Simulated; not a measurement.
Consider the formal exchange of groups at the Si–O bond: `CO[SiH2]OC` + `[AlH3]` → `CO[SiH2][AlH2]` + CH₃OH.

Computed with an electronic-structure code on PBE0-D4/def2-TZVP structures; ΔE is electronic, products minus reactants. CBS: MP2 limit from def2 TZ/QZ plus the TZ coupled-cluster correction, frozen cores. This one scheme is used for every species. DFT in def2-TZVPP. Each species was taken in one conformer, which may not be the lowest.

`CO[SiH2]OC`:

Z-matrix (Å, degrees):
```
C
O 1 1.410
H 1 1.095 2 111.2
H 1 1.096 2 111.6 3 121.2
H 1 1.091 2 108.4 3 -119.3
Si 2 1.636 1 123.5 3 -75.6
O 6 1.636 2 113.5 1 66.6
H 6 1.482 2 110.4 1 -50.3
H 6 1.483 2 104.4 1 -173.1
C 7 1.410 6 123.5 2 66.6
H 10 1.095 7 111.2 6 -75.6
H 10 1.091 7 108.4 6 165.1
H 10 1.096 7 111.7 6 45.6
```

`[AlH3]`:

Cartesian coordinates in Å:
```
Al 0.000 0.000 0.000
H -1.249 0.973 0.078
H 1.250 0.385 -0.896
H -0.001 -1.359 0.817
```

`CO[SiH2][AlH2]`:

Cartesian coordinates in Å:
```
C 2.102 0.292 -0.101
O 0.823 -0.212 -0.409
Si -0.522 0.274 0.423
Al -2.487 -0.884 -0.495
H 2.825 -0.164 -0.781
H 2.391 0.049 0.929
H 2.145 1.381 -0.226
H -0.335 -0.002 1.885
H -0.653 1.766 0.336
H -2.373 -1.914 -1.698
H -3.916 -0.588 0.137
```

CH₃OH:

```xyz
6

C     0.028    0.337   -0.112
O     0.415   -1.006    0.069
H     0.823    0.826   -0.676
H    -0.092    0.870    0.839
H    -0.903    0.430   -0.686
H    -0.271   -1.456    0.566
```

```json
{"level": "revPBE-D4", "ΔE (kJ/mol)": "98.6", "difference from CCSD(T)/CBS": "-20.2"}
{"level": "B97M-V", "ΔE (kJ/mol)": "127.5", "difference from CCSD(T)/CBS": "8.7"}
{"level": "BHLYP-D4", "ΔE (kJ/mol)": "127.9", "difference from CCSD(T)/CBS": "9.1"}
{"level": "ωB97M-V", "ΔE (kJ/mol)": "125.5", "difference from CCSD(T)/CBS": "6.7"}
{"level": "PBE", "ΔE (kJ/mol)": "93.2", "difference from CCSD(T)/CBS": "-25.6"}
{"level": "revPBE", "ΔE (kJ/mol)": "89.4", "difference from CCSD(T)/CBS": "-29.4"}
{"level": "r2SCAN", "ΔE (kJ/mol)": "115.0", "difference from CCSD(T)/CBS": "-3.8"}
{"level": "BHLYP", "ΔE (kJ/mol)": "126.5", "difference from CCSD(T)/CBS": "7.7"}
{"level": "CCSD/def2-SVP", "ΔE (kJ/mol)": "117.4", "difference from CCSD(T)/CBS": "-1.4"}
{"level": "SCS-MP2/def2-TZVPP", "ΔE (kJ/mol)": "129.8", "difference from CCSD(T)/CBS": "11.0"}
{"level": "CCSD(T)/CBS", "ΔE (kJ/mol)": "118.8", "difference from CCSD(T)/CBS": "0"}
```

Largest T1 diagnostic among the species: 0.012.

In def2-TZVPP, CCSD(T) changes the Hartree–Fock value by −16.4 kJ/mol (the triples alone add −1.4 kJ/mol) and MP2 changes it by −7.1 kJ/mol. From PBE to PBE0 (25 % exact exchange), in def2-TZVPP and without D4, ΔE moves by +6.9 kJ/mol. Leaving LDA and LC-ωPBE aside and taking each functional with its dispersion term where it has one, the values, not all of them listed here, spread over 32.0 kJ/mol, from PBE-D4 to BHLYP-D4. LDA lies +9.9 kJ/mol from PBE without D4.

CCSD(T)/CBS has its own doubt, a few kJ/mol and more with outer-core shells, so smaller differences from it don't rank the levels.

Wall-clock times of runs on species here (4 to 13 atoms): revPBE-D4/def2-TZVPP single point (4 runs), 0.35 to 3.3 s each; PBE0-D4/def2-TZVPP single point (4 runs), 0.35 to 4.8 s each; CCSD(T)/def2-SVP single point (4 runs), 0.15 to 6 s each; B97M-V/def2-TZVPP single point (4 runs), 1 to 17 s each; PBE0-D4/def2-TZVP relaxation (4 runs), 1.1 to 75 s each; PBE0-D4/def2-TZVP vibrational analysis (4 runs), 6 s to 3.5 min each. They ran on 2 to 4 threads of Arm Neoverse V1 or Intel Xeon Platinum 8259CL (where recorded). Some hosts were shared with other jobs. The program was a development build.
